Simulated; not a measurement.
The gradient vanishes at this geometry of B3N.

```xyz
4

B     -0.3976     0.0000    -2.0458
N      0.1127     0.0000    -0.7619
B      0.0106     0.0000     0.5208
B      0.2743     0.0000     2.2869
```
Charge 0, spin multiplicity 1.

Problem. A frequency calculation with PBE-D3(BJ)/def2-TZVP, restricted follows. What does it show?

Solution. Minimum. Harmonic wavenumbers (cm⁻¹): 84, 91, 207, 594, 1131, 1805. The finite-difference Hessian keeps the D3 coordination weights fixed. Another start of this set ends 36.47 kJ/mol lower at this level (B1=BN=B1; C2v). The multiplicity was held at 1; other spin states were not compared, and one may lie lower.
